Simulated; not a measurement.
# CH3FSSn: where a starting geometry ends

The starting geometry of this gas-phase singlet was optimised with GFN2-xTB.

| atom | x (Å) | y (Å) | z (Å) |
| --- | --- | --- | --- |
| C | -0.0282 | -1.4005 | 1.6047 |
| F | -2.6005 | -3.3460 | 0.9726 |
| S | 0.0240 | -1.5708 | -0.2230 |
| Sn | -1.8282 | -3.0100 | -0.9202 |
| H | -0.2121 | -0.3571 | 1.8295 |
| H | -0.8118 | -2.0263 | 2.0170 |
| H | 0.9420 | -1.7002 | 1.9819 |

Q: Where would you expect an optimisation with r2SCAN-D4/def2-SVP to take it?

A: It keeps its bonds.

The energy falls by 0.13 eV over 8 steps:

```
step  E − E(last) (eV)
   1             0.128
   2             0.011
   3             0.008
   4             0.000
   5             0.000
   6             0.000
   7             0.000
   8             0.000
```

Final geometry (Å):

```yaml
atoms:
  - { symbol: C, position_ang: [-0.0689, -1.4210, 1.5662] }
  - { symbol: F, position_ang: [-2.4195, -3.2720, 1.0228] }
  - { symbol: S, position_ang: [0.0362, -1.5309, -0.2586] }
  - { symbol: Sn, position_ang: [-1.8235, -3.0116, -0.8446] }
  - { symbol: H, position_ang: [-0.2070, -0.3666, 1.8440] }
  - { symbol: H, position_ang: [-0.9086, -2.0230, 1.9408] }
  - { symbol: H, position_ang: [0.8765, -1.7857, 1.9919] }
```

Frequencies at the end are all real (lowest 105 cm⁻¹). Atoms past krypton carry core potentials, without spin–orbit terms. Run with an electronic-structure code, 34 s on 1 thread of Intel(R) Xeon(R) Platinum 8259CL CPU @ 2.50GHz (Skylake/Cascade Lake), on a shared host.
